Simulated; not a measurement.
A set of 12 reactions (hydrogenolysis), with CCSD(T)/CBS values in kJ/mol:

| reaction | ΔE |
| --- | --- |
| `C=CC(C)(F)Cl` + H₂ → `C=CC(F)Cl` + CH₄ | -43.7 |
| `C[SiH](N)[TeH]` + H₂ → `C[SiH2][TeH]` + NH₃ | 32.6 |
| `OB1CS1` + H₂ → `B1CS1` + H₂O | 82.3 |
| `F[C@H]1O[C@H]1[SiH3]` + H₂ → `FC1CO1` + SiH₄ | -29.7 |
| `N=C([SiH3])[SeH]` + H₂ → `N=C[SeH]` + SiH₄ | -22.3 |
| `FBOCF` + H₂ → `COBF` + H–F | -80.3 |
| `[CH3][Al]1[CH2][SiH]1F` + H₂ → `[CH3][Al]1[CH2][SiH2]1` + H–F | 107.6 |
| `N=C([SiH3])[SeH]` + H₂ → `N=C[SiH3]` + H₂Se | -32.8 |
| `C/N=C\[Se][AlH2]` + H₂ → `C/N=C/[SeH]` + `[AlH3]` | 110.0 |
| `[CH3][Al]1[CH2][SiH]1F` + H₂ → `F[SiH]1[CH2][AlH]1` + CH₄ | -18.8 |
| `O[SiH2][Si](F)(Cl)Cl` + H₂ → `F[Si]([SiH3])(Cl)Cl` + H₂O | 54.3 |
| `CC(=O)C(C)C(C)=O` + H₂ → `CC(=O)CC(C)=O` + CH₄ | -62.9 |

Gas-phase electronic energies from the program, PBE0-D4/def2-TZVP geometries. CCSD(T)/CBS adds triple-zeta CCSD(T) − MP2 to the extrapolated MP2 energy (def2 sets, frozen cores). This one scheme is used for every species. Double bonds are as drawn, so ΔE can hold a change between cis and trans. DFT in def2-TZVPP. Elements past krypton have def2 core potentials. For Se, Te outer-core shells are correlated without core-valence functions, which leaves a few kJ/mol of doubt a bond. Scalar relativity is left out up to krypton. Each species was taken in one conformer, which may not be the lowest.

Problem. Give the mean, mean absolute and largest difference (level minus CCSD(T)/CBS, kJ/mol) for: r2SCAN-D4, PBE0-D4, ωB97X-V, ωB97M-V, PBE, r2SCAN, PBE0, HF/def2-TZVPP, SCS-MP2/def2-TZVPP, CCSD/def2-TZVPP, CCSD(T)/def2-TZVPP, MP2/def2-QZVPP, HF/CBS(def2), CCSD/CBS(def2). (An estimate is asked.)

Solution. The calculation gave: 
| level | mean | mean absolute | largest |
| --- | --- | --- | --- |
| r2SCAN-D4 | 4.6 | 5.4 | 15.2 |
| PBE0-D4 | -1.4 | 4.2 | 6.7 |
| ωB97X-V | -1.5 | 5.4 | -13.9 |
| ωB97M-V | 0.2 | 4.1 | 10.8 |
| PBE | -2.5 | 6.7 | 11.0 |
| r2SCAN | 3.2 | 5.1 | 14.9 |
| PBE0 | -6.1 | 7.8 | -11.4 |
| HF/def2-TZVPP | -19.3 | 20.6 | -38.6 |
| SCS-MP2/def2-TZVPP | -0.7 | 3.4 | -8.7 |
| CCSD/def2-TZVPP | -6.2 | 6.9 | -15.0 |
| CCSD(T)/def2-TZVPP | -1.7 | 3.1 | -7.1 |
| MP2/def2-QZVPP | 5.2 | 5.6 | 11.4 |
| HF/CBS(def2) | -19.1 | 20.3 | -38.5 |
| CCSD/CBS(def2) | -4.6 | 4.6 | -9.0 |

The largest T1 diagnostic in the set is 0.016, for `B1CS1` (customary mark 0.02).

CCSD(T)/CBS is a level of theory with its own doubt, and the functionals carry their triple-zeta basis error, so these figures describe this set and don't rank the functionals.

Wall times of runs on species here (2 to 18 atoms): PBE0-D4/def2-TZVPP single point (30 runs), 0.05 to 14 s each on 2 to 4 threads, plus one NVIDIA H100 GPU for 2 of the runs; B97M-V/def2-TZVPP single point (21 runs), 0.15 to 17 s each on 2 to 4 threads; MP2/def2-QZVPP single point (21 runs), 4.6 to 36 s each on 2 to 4 threads, plus one NVIDIA H100 GPU for 2 of the runs; PBE0-D4/def2-TZVP vibrational analysis (21 runs), 0.15 s to 3.7 min each on 2 to 4 threads. They ran on various AMD EPYC and Arm Neoverse processors (where recorded). Some hosts and some GPUs were shared, so the times are rough. The program was a development build.
